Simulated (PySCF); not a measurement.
Multinuclear NMR of C$_{6}$H$_{5}$F$_{2}$OP

Mapped SMILES: `[CH3:1][C:2](=[O:3])[p:4]1[cH:5][c:6]([F:7])[c:8]([F:9])[cH:10]1` (H(Xn): hydrogen on atom n).

PySCF 2.14 calculation with coordinates at the GFN2-xTB level and σ from GIAO-PBE0/pcSseg-1; one conformer, isolated molecule, non-relativistic, equivalent nuclei averaged.

Task: What are the $^{19}$F shifts?

Result: 
```
atoms                      environment  σ (ppm)  δ (ppm)
F7/F9  fluorine on an unsaturated ring    289.6   -115.3
```

Shieldings were converted by a linear fit to measured shifts: $^{19}$F: δ = 146.13 − 0.903σ +14.6 on sp3 carbon (rms 6.0 ppm, 223 shifts, 7.0 ppm with the 5 outliers that the fit left out vs CFCl3, solution or neat liquid). Occasional misses reach two or three times the rms, and more in compound classes unlike the fitted ones.

On a 300 MHz spectrometer $^{19}$F resonates near 282.3 MHz, so 1 ppm is 282.3 Hz.

Task: What are the $^{31}$P shifts?

Result: 
```tsv
atoms	environment	σ (ppm)	δ (ppm)
P4	ring phosphorus	337.7	-9.7
```

Shieldings were converted by a linear fit to measured shifts: $^{31}$P: δ = 270.09 − 0.828σ (rms 18.1 ppm, 64 shifts vs H3PO4, solution or neat liquid). Occasional misses reach two or three times the rms, and more in compound classes unlike the fitted ones.

On a 400 MHz spectrometer $^{31}$P resonates near 161.9 MHz, so 1 ppm is 161.9 Hz.

Task: What are the $^{17}$O shifts?

Result: 
| atoms | environment | σ (ppm) | δ (ppm) |
| --- | --- | --- | --- |
| O3 | carbonyl oxygen | -381.5 | 614.2 |

Shieldings were converted by a linear fit to measured shifts: $^{17}$O (scatter 10.7 ppm rms, 12.2 ppm with the 3 outliers that the fit left out vs liquid water, solution or neat liquid). A few per cent of atoms miss by over 2 rms, more outside the fitted compound classes.

On a 600 MHz spectrometer $^{17}$O resonates near 81.3 MHz, so 1 ppm is 81.3 Hz.

Run time: the PBE0/pcSseg-1 NMR shielding run behind this (15 atoms in its input) took 79 s of wall time on one thread of Arm Neoverse N1, with a peak memory of 1 GiB. The host was shared, so the time is rough.
